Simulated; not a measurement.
Reaction (cleavage of the Al–Si bond): `[AlH2][SiH]([SiH3])[SiH3]` + `OC=S` → `[AlH2][O]C=S` + `[SiH3][SiH2][SiH3]`

Calculated with an electronic-structure code (gas phase, PBE0-D4/def2-TZVP geometries, no zero-point term in ΔE). CBS: MP2 limit from def2 TZ/QZ plus the TZ coupled-cluster correction, frozen cores. This one scheme is used for every species. DFT in def2-TZVPP. B3LYP here is the variant with VWN-RPA as its local correlation; programs differ in this. Each species was taken in one conformer, which may not be the lowest.

`[AlH2][SiH]([SiH3])[SiH3]`:

Cartesian coordinates in Å:
```
Al 0.520 -0.277 -2.412
Si 0.356 -0.645 -0.007
Si 1.355 1.128 1.147
Si -1.888 -0.659 0.654
H 1.231 -1.322 -3.373
H -0.107 1.051 -3.018
H 0.991 -1.922 0.438
H 1.235 0.952 2.620
H 0.680 2.398 0.765
H 2.800 1.248 0.805
H -2.639 -1.759 -0.013
H -2.517 0.634 0.267
H -2.018 -0.827 2.126
```

`OC=S`:

Cartesian coordinates in Å:
```
O 0.143 -0.992 -0.096
C -0.090 0.291 0.174
S -0.617 0.825 1.593
H 0.453 -1.088 -1.005
H 0.110 0.964 -0.666
```

`[AlH2][O]C=S`:

Cartesian coordinates in Å:
```
Al -1.141 0.643 0.598
O -0.221 -0.234 -0.569
C 1.040 -0.618 -0.607
S 1.721 -1.446 -1.811
H -0.380 1.106 1.900
H -2.645 0.876 0.216
H 1.626 -0.325 0.273
```

`[SiH3][SiH2][SiH3]`:

Cartesian coordinates in Å:
```
Si -1.330 1.099 -0.912
Si 0.422 -0.443 -0.764
Si 1.022 -0.775 1.472
H -1.731 1.327 -2.326
H -0.909 2.397 -0.320
H -2.509 0.595 -0.157
H 1.597 0.062 -1.528
H -0.001 -1.739 -1.366
H -0.148 -1.288 2.236
H 1.451 0.516 2.074
H 2.137 -1.752 1.592
```

(1) Is it downhill or uphill in electronic energy at CCSD(T)/CBS, and by how much? (An estimate is asked.)

(2) What do these levels give: PBE-D4, r2SCAN-D4, ωB97X-V, r2SCAN, B3LYP, SCS-MP2/def2-QZVPP? (Best estimate.)

Largest T1 diagnostic among the species: 0.018.

## Answers

(1) The calculation gave: Downhill: ΔE = -28.0 kcal/mol.

(2) Computed: PBE-D4 -22.4, r2SCAN-D4 -26.6, ωB97X-V -28.2, r2SCAN -26.7, B3LYP -29.9, SCS-MP2/def2-QZVPP -30.7 kcal/mol.

The D4 term adds +1.0 kcal/mol with B3LYP and +0.6 kcal/mol with PBE0; it sums over pairs of atoms, weighted by their polarisabilities, and B3LYP, whose exchange is more repulsive, gets the larger term. From PBE to PBE0 (25 % exact exchange), in def2-TZVPP and without D4, ΔE moves by −1.3 kcal/mol. In def2-TZVPP, CCSD(T) changes the Hartree–Fock value by +6.0 kcal/mol (the triples alone add +1.0 kcal/mol) and MP2 changes it by +4.7 kcal/mol.

Wall times of runs on species here (5 to 13 atoms): PBE-D4/def2-TZVPP single point (4 runs), 0.95 to 2.7 s each on 2 to 4 threads; r2SCAN-D4/def2-TZVPP single point (4 runs), 1.6 to 4.9 s each on 2 to 4 threads; wB97X-V/def2-TZVPP single point (4 runs), 2.6 to 9.5 s each on 2 to 4 threads; PBE0-D4/def2-TZVP relaxation (4 runs), 7.5 to 54 s each on 2 to 4 threads; CCSD(T)/def2-TZVPP single point (4 runs), 5 s to 1.9 min each on 2 to 4 threads; CCSD(T)/def2-QZVPP single point, 38 s on 2 threads. They ran on various AMD EPYC, Arm Neoverse and Intel Xeon processors. The hosts were shared with other jobs. The program was a development build.
